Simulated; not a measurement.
Rb4+, 33 electrons, occupied as [Ar] 3d10 4s2 4p3. All-electron calculation, Dirac Kohn-Sham, PBE, spin-unpolarised, spherical densities, finite nucleus; open shells fill j = l - 1/2 first; Fermi nuclear charge, rms radius 4.2036 fm. Program: a radial shooting solver on a logarithmic mesh with Libxc functionals.

Normalised radial functions P(r) = r R(r) (large component), r in bohr:

r          3d5/2    4p1/2
0.003852  0.0001   0.0045
0.005016  0.0001   0.0069
0.006479  0.0002   0.0106
0.008437  0.0005   0.0164
0.0109    0.0011   0.0249
0.01419   0.0023   0.0383
0.01833   0.0046   0.0573
0.02387   0.0095   0.0851
0.03083   0.0189   0.1216
0.04015   0.0374   0.1690
0.05228   0.0718   0.2223
0.06753   0.1306   0.2691
0.08794   0.2315   0.2924
0.1136    0.3824   0.2640
0.1479    0.5999   0.1555
0.1911    0.8588  -0.0306
0.2488    1.1304  -0.2635
0.3214    1.3262  -0.4365
0.4185    1.3766  -0.4429
0.5406    1.2414  -0.2198
0.7039    0.9497   0.1959
0.9093    0.6120   0.6240
1.184     0.3125   0.8978
1.542     0.1208   0.8808
1.991     0.0339   0.6284
2.593     0.0058   0.3140
3.35      0.0006   0.1079
4.362     0.0000   0.0212

3d5/2: eigenvalue -155.37 eV, 0 radial nodes, <r> = 0.524 bohr, 90 % of the charge inside 0.852 bohr. 4p1/2: eigenvalue -61.218 eV, 2 radial nodes at r = 0.184, 0.627 bohr, <r> = 1.50 bohr, 90 % of the charge inside 2.20 bohr.

The calculation behind this took 0.15 s of wall time on one thread (processor not recorded).
